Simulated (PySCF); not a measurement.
The aim was a calculation of C6H8, triplet, at a GFN2-xTB geometry (a higher spin typed on purpose: for a closed-shell molecule this is an excited state) with PySCF with MP2/STO-3G.

The PySCF input:
```python
from pyscf import gto, scf, mp

mol = gto.M(
    atom='''
C     0.29204972   -1.33373480    0.37611126
C     1.38596674   -0.46486984    0.08158482
C     1.16947575    0.83789033   -0.27190093
C    -0.15697248    1.35345216   -0.38617111
C    -1.29335822    0.41863186   -0.41164593
C    -1.04697997   -0.76025336    0.58594219
H     0.42643304   -2.40151465    0.33826598
H     2.38896484   -0.86311532    0.11710703
H     2.00163683    1.50401583   -0.44409629
H    -0.20819246    1.67219430   -0.37400538
H    -1.39716864   -0.04195927   -1.40249004
H    -2.23303014    0.92384547   -0.17885317
H    -1.82763550   -1.51658489    0.48127050
H    -1.13258388   -0.32731124    1.59089290
''',
    basis='sto-3g',
    spin=2,
    verbose=4,
)

mf = scf.UHF(mol)
mf.kernel()

pt = mp.MP2(mf)
pt.kernel()
print('E(MP2) = %.10f' % pt.e_tot)
mf.analyze()
```

What the program printed (banner, timings and long lists left out):

```
PySCF version 2.14.0

[INPUT] verbose = 4
[INPUT] num. atoms = 14
[INPUT] num. electrons = 44
[INPUT] charge = 0
[INPUT] spin (= nelec alpha-beta = 2S) = 2
[INPUT] symmetry False subgroup None
[INPUT] Mole.unit = angstrom
[INPUT] Symbol           X                Y                Z      unit          X                Y                Z       unit  Magmom
[...]
nuclear repulsion = 227.775782847016
number of shells = 26
number of NR pGTOs = 114
number of NR cGTOs = 38
basis = sto-3g
ecp = {}

******** <class 'pyscf.scf.uhf.UHF'> ********
method = UHF
initial guess = minao
damping factor = 0
level_shift factor = 0
DIIS = <class 'pyscf.scf.diis.CDIIS'>
diis_start_cycle = 1
diis_space = 8
diis_damp = 0
SCF conv_tol = 1e-09
SCF conv_tol_grad = None
SCF max_cycles = 50
direct_scf = True
direct_scf_tol = 1e-13
number electrons alpha = 23  beta = 21
Set gradient conv threshold to 3.16228e-05
init E= -229.100914173022

cycle= 1 E= -225.768802958088  delta_E= 3.33  |g|= 0.286  |ddm|= 3.59
cycle= 2 E= -225.851929607116  delta_E= -0.0831  |g|= 0.122  |ddm|= 0.559
cycle= 3 E= -225.868581566165  delta_E= -0.0167  |g|= 0.0566  |ddm|= 0.239
cycle= 4 E= -225.876244697929  delta_E= -0.00766  |g|= 0.0305  |ddm|= 0.159
cycle= 5 E= -225.878367077753  delta_E= -0.00212  |g|= 0.0128  |ddm|= 0.0894
cycle= 6 E= -225.878785979538  delta_E= -0.000419  |g|= 0.00349  |ddm|= 0.0549
cycle= 7 E= -225.878806351179  delta_E= -2.04e-05  |g|= 0.00164  |ddm|= 0.00881
cycle= 8 E= -225.878814638499  delta_E= -8.29e-06  |g|= 0.00108  |ddm|= 0.00618
cycle= 9 E= -225.878818434032  delta_E= -3.8e-06  |g|= 0.00113  |ddm|= 0.0028
cycle= 10 E= -225.878812897808  delta_E= 5.54e-06  |g|= 0.000996  |ddm|= 0.00423
cycle= 11 E= -225.878799723844  delta_E= 1.32e-05  |g|= 0.000423  |ddm|= 0.0167
cycle= 12 E= -225.878798298927  delta_E= 1.42e-06  |g|= 0.00014  |ddm|= 0.00736
cycle= 13 E= -225.878798315647  delta_E= -1.67e-08  |g|= 5.42e-05  |ddm|= 0.00077
cycle= 14 E= -225.878798320071  delta_E= -4.42e-09  |g|= 2.45e-05  |ddm|= 0.000276
cycle= 15 E= -225.878798321086  delta_E= -1.01e-09  |g|= 7.92e-06  |ddm|= 7.81e-05
cycle= 16 E= -225.878798321195  delta_E= -1.09e-10  |g|= 3.36e-06  |ddm|= 2.41e-05
Extra cycle  E= -225.878798321211  delta_E= -1.63e-11  |g|= 2.08e-06  |ddm|= 6.02e-06
converged SCF energy = -225.878798321211  <S^2> = 2.0197877  2S+1 = 3.0131629

******** <class 'pyscf.mp.ump2.UMP2'> ********
nocc = (np.int64(23), np.int64(21)), nmo = (38, 38)
[...]
E(UMP2) = -226.160640124329  E_corr = -0.281841803117275
E(SCS-UMP2) = -226.179642154922  E_corr = -0.300843833710747
E(MP2) = -226.1606401243
Total Energy =                        -225.878798321211349
[...]
spin_pop of  2 C 2pz       0.04725
spin_pop of  3 C 1s        0.00000
spin_pop of  3 C 2s        0.04426
spin_pop of  3 C 2px       0.03861
spin_pop of  3 C 2py       0.01907
spin_pop of  3 C 2pz       0.84966
spin_pop of  4 C 1s        0.00000
spin_pop of  4 C 2s       -0.01070
spin_pop of  4 C 2px      -0.02818
spin_pop of  4 C 2py      -0.00815
spin_pop of  4 C 2pz      -0.01160
spin_pop of  5 C 1s        0.00000
spin_pop of  5 C 2s       -0.01253
spin_pop of  5 C 2px      -0.03583
spin_pop of  5 C 2py      -0.00208
spin_pop of  5 C 2pz      -0.01609
spin_pop of  6 H 1s       -0.05735
spin_pop of  7 H 1s       -0.00489
spin_pop of  8 H 1s       -0.00200
spin_pop of  9 H 1s       -0.00248
spin_pop of  10 H 1s        0.04121
spin_pop of  11 H 1s        0.00622
spin_pop of  12 H 1s        0.00711
spin_pop of  13 H 1s        0.04284
 ** Mulliken Spin Density (per atom)  **
spin density of  0 C =      1.01397
spin density of  1 C =      0.09928
spin density of  2 C =      0.02962
spin density of  3 C =      0.95161
spin density of  4 C =     -0.05863
spin density of  5 C =     -0.06652
spin density of  6 H =     -0.05735
spin density of  7 H =     -0.00489
spin density of  8 H =     -0.00200
spin density of  9 H =     -0.00248
spin density of  10 H =      0.04121
spin density of  11 H =      0.00622
spin density of  12 H =      0.00711
spin density of  13 H =      0.04284
 ** Mulliken pop alpha/beta on meta-lowdin orthogonal AOs **
 ** Mulliken pop       alpha | beta **
[...]
In total            23.00000 | 21.00000
 ** Mulliken atomic charges   ( Nelec_alpha | Nelec_beta ) **
charge of  0C =     -0.02097  (     3.51747      2.50350 )
charge of  1C =     -0.01842  (     3.05885      2.95957 )
charge of  2C =      0.03182  (     2.99890      2.96928 )
charge of  3C =     -0.34800  (     3.64981      2.69820 )
charge of  4C =      0.03242  (     2.95448      3.01310 )
charge of  5C =     -0.04659  (     2.99004      3.05656 )
charge of  6H =      0.03339  (     0.45463      0.51198 )
charge of  7H =      0.04190  (     0.47661      0.48149 )
charge of  8H =      0.04389  (     0.47705      0.47906 )
charge of  9H =      0.09656  (     0.45048      0.45296 )
charge of  10H =      0.04116  (     0.50003      0.45881 )
charge of  11H =      0.04150  (     0.48236      0.47614 )
charge of  12H =      0.03487  (     0.48612      0.47901 )
charge of  13H =      0.03647  (     0.50319      0.46034 )
Dipole moment(X, Y, Z, Debye):  0.11768, -1.73852,  0.17596
```

Task: Why isn't this the intended calculation, and what should change?

Result: Atom 10 was placed far too close to atom 4 (counting from 1; these are 9 H and 3 C in the log, which counts from 0). The run ends without an error, but with the wrong result: -226.16064 Eh against -229.27772 Eh for the correct input (3.12 Eh). Signs: nuclear repulsion 227.78 Eh in place of 219.08 Eh; MP2 correlation energy -0.2818 Eh in place of -0.2928 Eh. Mend: move it back to a bonding distance.
```diff
-H    -0.20819246    1.67219430   -0.37400538
+H    -0.32770576    2.41592597   -0.34561868
```
